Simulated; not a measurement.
Caution: the highest occupied level lies above zero, a sign of self-interaction error and of too few diffuse functions. Caution: the restricted solution is unstable towards spin-unrestricted or complex orbitals, so a lower solution exists and this singlet may not be the ground state.  By single points with B3LYP-D3(BJ)/def2-SVP this is an excited spin state. Its broken-symmetry solution at this geometry lies 0.41 eV above the relaxed state of multiplicity 3.

B3LYP has the VWN-RPA correlation part, as in Gaussian. 

NV- centre in C33NH36, multiplicity 1 (charge -1, multiplicity 1)

These are the program with B3LYP-D3(BJ)/def2-SVP // PBE-D3(BJ)/def2-SVP values and carry that method's errors.

| Property | Value |
|---|---|
| HOMO | 1.08 eV |
| fall of the energy when the singlet is solved spin-unrestricted | 0.441 eV |
| <S²> of the broken-symmetry singlet | 0.893 |
| total energy | -1333.1351 Ha |

```xyz
70

N     -1.0503    -1.0692     1.0683
C     -0.8619     0.9551    -0.9550
C      1.0129    -1.0530    -1.1237
C      1.0151     1.1236     1.0562
C     -1.7854    -1.8099     0.0504
C     -1.7067    -0.0240    -1.7444
C     -1.7852    -0.0521     1.8100
C     -1.7060     1.7435     0.0255
C     -0.0087    -1.8418    -1.8524
C     -0.0508    -1.8107     1.8091
C      0.0520     1.7943    -1.7929
C     -0.0080     1.8508     1.8442
C      1.7411    -1.7736    -0.0207
C      1.8015     0.0001    -1.8403
C      1.7424     0.0192     1.7749
C      1.8021     1.8404     0.0020
C     -2.6203    -0.8822    -0.8472
C     -2.6200     0.8462     0.8830
C     -0.8826    -2.6734    -0.8678
C     -0.8769    -0.8925    -2.6979
C     -0.8822     0.8652     2.6744
C     -0.8763     2.6963     0.8950
C      0.8389    -2.6549     0.8711
C      0.8392    -0.8737     2.6544
C      0.8998     0.8908    -2.7116
C      0.8999     2.7119    -0.8881
C      2.6134    -0.8580     0.8572
C      2.6481     0.8853    -0.8846
C     -3.5276     0.0011    -0.0009
C     -0.0073    -3.5720    -0.0030
C     -0.0008     0.0047    -3.5851
C     -0.0070    -0.0005     3.5723
C     -0.0005     3.5846    -0.0013
C      3.5256     0.0048    -0.0051
H     -2.5096    -2.5323     0.5444
H     -2.3967     0.5929    -2.3906
H     -2.5093    -0.5468     2.5320
H     -2.3958     2.3906    -0.5908
H      0.4399    -2.6081    -2.5757
H     -0.5451    -2.5354     2.5333
H     -0.5684     2.4606    -2.4580
H      0.4383     2.5744     2.6119
H      2.4671    -2.5103    -0.5034
H      2.5548    -0.4772    -2.5530
H      2.4694     0.4985     2.5130
H      2.5563     2.5534     0.4778
H     -3.2316    -1.5405    -1.5039
H     -3.2311     1.5027     1.5417
H     -1.5788    -3.2958    -1.4756
H     -1.5684    -1.4908    -3.3369
H     -1.5784     1.4724     3.2975
H     -1.5683     3.3346     1.4936
H      1.4984    -3.2636     1.5310
H      1.4982    -1.5346     3.2626
H      1.5385     1.5324    -3.3626
H      1.5386     3.3634    -1.5292
H      3.2333    -1.5145     1.5122
H      3.2909     1.5295    -1.5283
H     -4.1595     0.6493    -0.6483
H     -4.2078    -0.6227     0.6222
H      0.6451    -4.2127    -0.6378
H     -0.6367    -4.2444     0.6234
H      0.6304    -0.6255    -4.2518
H     -0.6446     0.6337    -4.2399
H      0.6453     0.6337     4.2137
H     -0.6365    -0.6275     4.2441
H      0.6307     4.2507     0.6295
H     -0.6444     4.2400    -0.6296
H      4.1840     0.6327     0.6392
H      4.1836    -0.6393    -0.6338
```
Charge -1, spin multiplicity 1.
